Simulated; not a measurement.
Reactions of C$_{2}$H$_{7}$BOSi (`BOC(=C)[SiH3]`).

Isolated molecules relaxed with PBE0-D4/def2-TZVP; ΔE leaves out vibrations. CCSD(T)/CBS is the MP2 limit (def2-TZVPP, def2-QZVPP) plus CCSD(T) − MP2 in def2-TZVPP, frozen cores. This one scheme is used for every species. Functionals use def2-TZVPP. B3LYP here is the variant with VWN-RPA as its local correlation; programs differ in this. For Br, Ga, Ge outer-core shells are correlated without core-valence functions, which leaves a few kJ/mol of doubt a bond. Scalar relativity is left out up to krypton. One conformer a species, not always the lowest.

| reaction | CCSD(T)/CBS(def2) (kJ/mol) |
| --- | --- |
| `BOC(=C)[SiH3]` + `CB[SiH2]S` → `BS[SiH2]BC` + `C=C(O)[SiH3]` | 49 |
| `BOC(=C)[SiH3]` + GeH₄ → `C=[C]([SiH3])[GeH3]` + `BO` | -66 |
| `BOC(=C)[SiH3]` + `CN(C)[SiH2]S` → `BN(C)[SiH2]S` + `C=C([SiH3])OC` | 14 |
| `BOC(=C)[SiH3]` + `NC(N)(F)F` → `NC(F)(F)N[SiH3]` + `BOC=C` | -53 |
| `BOC(=C)[SiH3]` + `[OH][Ga]([Cl])[Cl]` → `[SiH3][O][Ga]([Cl])[Cl]` + `BOC=C` | -106 |
| `BOC(=C)[SiH3]` + `CC(N)O` → `BNC(C)O` + `C=C(O)[SiH3]` | -11 |
| `BOC(=C)[SiH3]` + `CC(F)Br` → `CC(F)([SiH3])Br` + `BOC=C` | 10 |
| `BOC(=C)[SiH3]` + `C[SiH2]N[SiH2]F` → `B[SiH2]N[SiH2]F` + `C=C([SiH3])OC` | ? |
| `BOC(=C)[SiH3]` + `C[NH][ZnH]` → `B[N](C)[ZnH]` + `C=C(O)[SiH3]` | ? |
| `BOC(=C)[SiH3]` + `[F][AlH][O][SiH3]` → `BO[SiH3]` + `C=C([SiH3])[O][AlH][F]` | ? |

Task: Fill in the missing values. (Estimate.)

Result: Computed: `BOC(=C)[SiH3]` + `C[SiH2]N[SiH2]F` → `B[SiH2]N[SiH2]F` + `C=C([SiH3])OC`: +253.5 kJ/mol; `BOC(=C)[SiH3]` + `C[NH][ZnH]` → `B[N](C)[ZnH]` + `C=C(O)[SiH3]`: -21.1 kJ/mol; `BOC(=C)[SiH3]` + `[F][AlH][O][SiH3]` → `BO[SiH3]` + `C=C([SiH3])[O][AlH][F]`: +32.6 kJ/mol.

Largest T1 diagnostic: 0.016, for `B[N](C)[ZnH]`.

Wall times of runs on species here (5 to 14 atoms): PBE0-D4/def2-TZVPP single point (26 runs), 0.65 to 9.6 s each on 2 to 4 threads; CCSD(T)/def2-TZVPP single point (24 runs), 2.3 s to 14 min each on 2 to 4 threads, plus one NVIDIA H100 GPU for 2 of the runs. They ran on various AMD EPYC, Arm Neoverse and Intel Xeon processors (where recorded). Some hosts and some GPUs were shared, and the program was a development build.
